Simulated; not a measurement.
`O[SiH2]C(F)Cl` + NH₃ → `NC(F)[SiH2]O` + HCl  (substitution at a C–Cl bond)

Gas-phase electronic energies from the program, PBE0-D4/def2-TZVP geometries. CCSD(T)/CBS is the MP2 limit (def2-TZVPP, def2-QZVPP) plus CCSD(T) − MP2 in def2-TZVPP, frozen cores. This one scheme is used for every species. DFT in def2-TZVPP. B3LYP here is the variant with VWN-RPA as its local correlation; programs differ in this. One conformer a species, not always the lowest.

```csv
level,ΔE (eV)
PBE-D4,-0.14
r2SCAN-D4,-0.14
B3LYP-D4,-0.16
r2SCAN,-0.13
PBE0,-0.16
MP2/def2-TZVPP,-0.14
CCSD/def2-TZVPP,-0.18
HF/def2-QZVPP,-0.19
```

Question: What does CCSD(T)/CBS give? (An estimate is asked.)

Answer: The calculation gave: -0.12 eV. The listed levels differ from it by -0.02, -0.02, -0.04, -0.01, -0.04, -0.02, -0.06, -0.07 eV.

Largest T1 diagnostic among the species: 0.012.

In def2-TZVPP, CCSD(T) changes the Hartree–Fock value by +0.03 eV (the triples alone add +0.02 eV) and MP2 changes it by +0.06 eV.

CCSD(T)/CBS has its own doubt, a few kJ/mol and more with outer-core shells, so smaller differences from it don't rank the levels.

Wall times of runs on species here (2 to 11 atoms): PBE0-D4/def2-TZVPP single point (4 runs), 0.2 to 2.8 s each; CCSD(T)/def2-TZVPP single point (4 runs), 0.25 s to 2.8 min each. They ran on 2 to 4 threads of AMD EPYC 7R13 or Arm Neoverse V1 (where recorded). Some hosts were shared with other jobs. The program was a development build.
